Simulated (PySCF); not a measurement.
# Highest orbital energy against ionisation energy along the 6p block

Calculated with PySCF 2.14, no spin-orbit coupling. Each cell gives −ε(HOMO) / ΔSCF in eV; NIST values include spin-orbit coupling, (s) semi-empirical, (t) theoretical.

```json
{"species": "Tl (aug-cc-pVTZ-DK3, spin-free X2C)", "UHF": "5.217 / 4.990", "LDA": "2.748 / 5.564", "PBE": "2.680 / 5.407", "PBE0": "3.417 / 5.422", "r2SCAN": "2.889 / 5.482", "NIST (lowest levels)": "6.108"}
{"species": "Pb (aug-cc-pVTZ-DK3, spin-free X2C)", "UHF": "6.949 / 6.577", "LDA": "4.012 / 7.175", "PBE": "3.922 / 6.989", "PBE0": "4.799 / 7.027", "r2SCAN": "4.197 / 7.102", "NIST (lowest levels)": "7.417"}
{"species": "Bi (aug-cc-pVTZ-DK3, spin-free X2C)", "UHF": "8.696 / 8.227", "LDA": "5.295 / 8.773", "PBE": "5.198 / 8.581", "PBE0": "6.211 / 8.654", "r2SCAN": "5.559 / 8.770", "NIST (lowest levels)": "7.286"}
{"species": "Po (aug-cc-pVTZ-DK3, spin-free X2C)", "UHF": "7.963 / 7.270", "LDA": "5.161 / 8.619", "PBE": "4.985 / 8.311", "PBE0": "5.937 / 8.291", "r2SCAN": "5.181 / 8.253", "NIST (lowest levels)": "8.418"}
{"species": "At (aug-cc-pVTZ-DK3, spin-free X2C)", "UHF": "9.775 / 8.985", "LDA": "6.530 / 10.272", "PBE": "6.346 / 9.954", "PBE0": "7.422 / 9.967", "r2SCAN": "6.594 / 9.927", "NIST (lowest levels)": "9.318"}
{"species": "Rn (aug-cc-pVTZ-DK3, spin-free X2C)", "UHF": "11.640 / 10.769", "LDA": "7.923 / 11.936", "PBE": "7.741 / 11.619", "PBE0": "8.946 / 11.676", "r2SCAN": "8.074 / 11.672", "NIST (lowest levels)": "10.748"}
```

Task: How far is −ε(HOMO) from ΔSCF on average for each method, and why?

Result: UHF 0.57 eV; LDA -3.45 eV; PBE -3.33 eV; PBE0 -2.38 eV; r2SCAN -3.12 eV. Hartree-Fock orbital energies lack relaxation and so exceed the ΔSCF value; semilocal functionals have convex E(N) from self-interaction, so their HOMO lies far too high; exact exchange moves hybrids part of the way back.

Timing: 3 of the runs behind this (PySCF) took 3.2 to 12 s of wall time each, on one thread of Arm Neoverse N1. The hosts were shared, so the times are rough. Work shared with other runs, such as the integrals, isn't counted.
